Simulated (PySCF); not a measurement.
Bonds: W1-C2 2.104 Å, W1-C6 2.088 Å, W1-C8 2.071 Å, W1-C10 2.068 Å, W1-C12 2.070 Å, W1-C14 2.064 Å, C2-O3 1.315 Å, C6-O7 1.144 Å, C8-O9 1.143 Å, C10-O11 1.145 Å, C12-O13 1.144 Å, C14-O15 1.146 Å. C2 carries H4; O3 carries H5.

Calculated, not measured (PySCF 2.14): geometry from PBE0-D3(BJ)/def2-SVP, KT2/pcSseg-1 (def2-TZVP on W) with gauge-including orbitals. No solvent model, scalar relativity only through the core potential, one conformer, averaged over atoms made equivalent by symmetry, fast rotation or ring inversion.

Scale: TMS for 13C (σ = 183.22 ppm), 1H (σ = 31.18 ppm); H2O for 17O (σ = 330.66 ppm) (reference shieldings calculated alike).

| atoms | nucleus | count | δ (ppm) |
| --- | --- | --- | --- |
| C8/C10/C12/C14 | 13C | 4 | 191.9 |
| O7 | 17O | 1 | 449.4 |
| H4 | 1H | 1 | 11.70 |
| C2 | 13C | 1 | 296.1 |
| C6 | 13C | 1 | ? |
| O9/O11/O13/O15 | 17O | 4 | 394.1 |
| O3 | 17O | 1 | ? |
| H5 | 1H | 1 | 9.25 |

**Question.** Complete the table.

**Answer.** 
- C6: 204.7 ppm, carbon bonded to O, W
- O3: 347.4 ppm, oxygen bonded to C, H

W is described by an effective core potential, so it has no shielding of its own here; spin–orbit effects on the atoms bonded to it, which can be large, are absent, and the values of these neighbours are rough. OH/NH shifts are gas-phase values; hydrogen bonding in solution moves them, usually downfield. Shifts are as computed, not scaled to solution data. Of 1309 compounds with measured shifts, 239 miss one by over three times the rms of a fit or turn the order of signals round; such compounds aren't used in these exercises. Unscaled 17O shifts of doubly bonded oxygen tend to come out too high, by tens of ppm or more. Experimental scales use liquid or dissolved standards, which lie at an offset from isolated H2O (liquid H2O: subtract about 36 ppm).

The KT2/pcSseg-1 W:def2-TZVP NMR shielding run behind this (15 atoms in its input) took 3.5 min (wall time) on one thread of Intel Xeon at 2.5 GHz, with a peak memory of 1.4 GiB. The host was shared with other jobs, which can slow a run.
